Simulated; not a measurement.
```yaml
crystal:
  periodic: [false, false, false]
  atoms:
    - {symbol: Cl, position_ang: [-2.763165, -0.187465, -0.541947]}
    - {symbol: C, position_ang: [-0.673033, 3.116350, -1.723039]}
    - {symbol: C, position_ang: [0.644871, 2.740057, -1.252139]}
    - {symbol: C, position_ang: [0.916104, 1.560503, -0.557979]}
    - {symbol: C, position_ang: [-0.146896, 0.670195, -0.308608]}
    - {symbol: C, position_ang: [-1.382942, 0.983622, -0.774038]}
    - {symbol: C, position_ang: [-1.683298, 2.156037, -1.413558]}
    - {symbol: I, position_ang: [-0.907485, 0.737083, 2.882010]}
    - {symbol: C, position_ang: [-0.097949, -0.894301, 1.700586]}
    - {symbol: C, position_ang: [0.225030, -2.103423, 2.325876]}
    - {symbol: C, position_ang: [0.737192, -3.125958, 1.650491]}
    - {symbol: C, position_ang: [0.990125, -2.956091, 0.154485]}
    - {symbol: C, position_ang: [0.713481, -1.665088, -0.399576]}
    - {symbol: C, position_ang: [0.159246, -0.631476, 0.352757]}
    - {symbol: H, position_ang: [-0.855458, 4.010569, -2.198503]}
    - {symbol: H, position_ang: [1.496182, 3.499332, -1.460737]}
    - {symbol: H, position_ang: [1.960648, 1.283102, -0.283252]}
    - {symbol: H, position_ang: [-2.715458, 2.392091, -1.792918]}
    - {symbol: H, position_ang: [-0.025403, -2.188863, 3.365681]}
    - {symbol: H, position_ang: [1.017424, -4.076618, 2.093041]}
    - {symbol: H, position_ang: [1.417532, -3.757920, -0.339755]}
    - {symbol: H, position_ang: [0.894712, -1.599018, -1.462497]}
basis:
  gaussian: {orbitals: def2-SVP}
total_charge: -1
magnetization: {spin_polarized: true, initial_magnetization: 1}
hamiltonian: {xc: {name: SVWN5}}
output: {forces: true}
```

```sh
$ dft run in.yaml --threads 4 --pin off --events-out ev --progress --plain --max-ram 9574MiB
```

Shortened log:

```
Functional definition: SVWN5
2871 factors; their error is unknown
mean field evaluation 1: about -32995.9818 eV, gradient 6.1e1 eV
mean field evaluation 2: about -32923.9309 eV, gradient 1.2e2 eV
mean field evaluation 4: about -33014.0769 eV, gradient 2.4e1 eV
mean field evaluation 8: about -33017.4207 eV, gradient 7.0e0 eV
mean field evaluation 16: about -33017.9268 eV, gradient 6.9e-3 eV
mean field evaluation 32: about -33017.0160 eV, gradient 6.5e0 eV
mean field evaluation 64: about -33017.7057 eV, gradient 2.2e-5 eV
mean field -33017.77212446 eV, -1213.3807453241 hartree, gradient 4.7e-6 eV, S^2 0.751525; 8 other end points of the search recorded, 0 dependent functions left out
reference -33017.77216717 eV, -1213.3807468936 hartree; 62, 61 occupied and 190, 191 virtual orbitals, 2871 factors
Total energy: -33017.77216717 eV, -1213.3807468936 hartree
Atom 0 at    -2.763165    -0.187465    -0.541947 Å, force     1.135506     0.842283    -0.061549 eV/Å
Atom 1 at    -0.673033     3.116350    -1.723039 Å, force     2.219122    -4.219051     2.813884 eV/Å
Atom 2 at     0.644871     2.740057    -1.252139 Å, force     0.055933     1.770956    -0.922327 eV/Å
Atom 3 at     0.916104     1.560503    -0.557979 Å, force     0.216139     0.947300    -0.976447 eV/Å
Atom 4 at    -0.146896     0.670195    -0.308608 Å, force     1.669604    -1.882597     1.449236 eV/Å
Atom 5 at    -1.382942     0.983622    -0.774038 Å, force    -2.675200    -0.545278    -0.085432 eV/Å
Atom 6 at    -1.683298     2.156037    -1.413558 Å, force    -0.849346     1.660174    -1.392108 eV/Å
Atom 7 at    -0.907485     0.737083     2.882010 Å, force    -0.434798     0.126318     0.173201 eV/Å
Atom 8 at    -0.097949    -0.894301     1.700586 Å, force     0.845919     0.255770     0.366674 eV/Å
Atom 9 at     0.225030    -2.103423     2.325876 Å, force    -1.418476     1.924618     0.309273 eV/Å
Atom 10 at     0.737192    -3.125958     1.650491 Å, force     1.477526    -1.224196    -5.110984 eV/Å
Atom 11 at     0.990125    -2.956091     0.154485 Å, force    -1.758816     3.348549     4.472282 eV/Å
Atom 12 at     0.713481    -1.665088    -0.399576 Å, force     0.348364    -2.675297     1.055343 eV/Å
Atom 13 at     0.159246    -0.631476     0.352757 Å, force    -0.491818     0.526280    -0.691458 eV/Å
Atom 14 at    -0.855458     4.010569    -2.198503 Å, force    -0.564232     2.513705    -1.389737 eV/Å
Atom 15 at     1.496182     3.499332    -1.460737 Å, force    -0.921904    -1.057928     0.281636 eV/Å
Atom 16 at     1.960648     1.283102    -0.283252 Å, force    -0.467928     0.149746     0.134751 eV/Å
Atom 17 at    -2.715458     2.392091    -1.792918 Å, force     0.441385    -0.471324     0.434491 eV/Å
Atom 18 at    -0.025403    -2.188863     3.365681 Å, force    -0.124621    -0.078068     1.271301 eV/Å
Atom 19 at     1.017424    -4.076618     2.093041 Å, force     0.149725    -0.537017     0.439272 eV/Å
Atom 20 at     1.417532    -3.757920    -0.339755 Å, force     1.012383    -1.970502    -1.677247 eV/Å
Atom 21 at     0.894712    -1.599018    -1.462497 Å, force     0.135532     0.595557    -0.894054 eV/Å
Dipole moment:    -0.007367     0.023602     0.183060 e Å
```

Hardware: 4 threads of Arm Neoverse V1 on a shared host. Wall time 26 s.

In the def2 sets I takes a core potential; there is no spin–orbit coupling. The highest occupied level of an anion often lies above zero with these methods, and sets without diffuse functions describe the outer electron poorly.

The dipole of an ion depends on the origin.
